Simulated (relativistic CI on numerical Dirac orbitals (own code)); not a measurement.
Method of calculation: Dirac-Coulomb-Breit CI, orbitals from a KLI potential per configuration, a model potential for QED, valence Slater integrals scaled by 0.85, P86 correlation energy added to each configuration (own radial code, finite nucleus).

Configuration list (outside the closed core [Rn]): 7s², 7s6d, 6d², 7s7p, 6d7p, 7s5f, 7p², 7s7d, 5f6d, 5f², 6d7d, 7s8s, 5f7p, 6d6f, 7d², 7s8p, 5g6d, 7s9s, 6f², 7s6f, 7s8d, 5f7d, 7p7d, 7s9p, 7s7f, 7s10s, 7s9d, 5f6f, 6f7p, 7s5g, 5g², 5f5g, 5g7p, 6f7d. Levels of other configurations are missing.

For a near-neutral ion this model can misplace configurations by up to about 10,000 cm⁻¹ (more where the count of f electrons changes) and terms by 10 to 25 % of their spread. Rates follow the energies as ν³ (E1, M1) or ν⁵ (E2), so they and the lifetimes can be off by large factors. The fine structure of a lone outer electron comes out too small, for d and f at times inverted, and misplaced configurations move strength between like terms. 19 of the 24 excited levels that our extract of the measured tables holds in this range could be paired (the sources list more); they are missed by 1669 cm⁻¹ on average and 8884 at most, and levels without a partner can miss by more.

Outline of the computed level scheme of Ac II. Lowest level of each configuration: 7s² ¹S0 at 0.0000 eV; 7s6d ³D1 at 0.5771 eV; 6d² ³F2 at 1.5555 eV; 7s7p ³P°0 at 2.3675 eV; 6d7p ³F°2 at 3.1505 eV; 7s5f ³F°2 at 4.9390 eV; 5f6d ³H°4 at 5.3494 eV; 7s8s ³S1 at 6.3168 eV; 7p² ³P0 at 6.4857 eV.

Some strong electric-dipole decays among the lowest 45 levels: 6d7p ³P°0 → 7s6d ³D1 (3.6e+08 s⁻¹); 6d7p ¹P°1 → 7s² ¹S0 (3.3e+08 s⁻¹); 6d7p ¹P°1 → 7s6d ¹D2 (2.6e+08 s⁻¹); 6d7p ³P°1 → 7s6d ³D2 (1.8e+08 s⁻¹); 6d7p ¹P°1 → 7s² ¹S0 (1.7e+08 s⁻¹); 6d7p ³D°3 → 7s6d ³D3 (1.7e+08 s⁻¹); 6d7p ³D°1 → 7s² ¹S0 (1.6e+08 s⁻¹); 6d7p ³P°1 → 7s6d ³D1 (1.5e+08 s⁻¹).

Rates of lines that live on the mixing of spin multiplicities can be off by large factors.

LS names give the leading component of a level, which can be under half, so a name can repeat, a term be missing and a line seem to break the LS rules.

The run behind this took 6.5 s on one thread (processor not recorded).
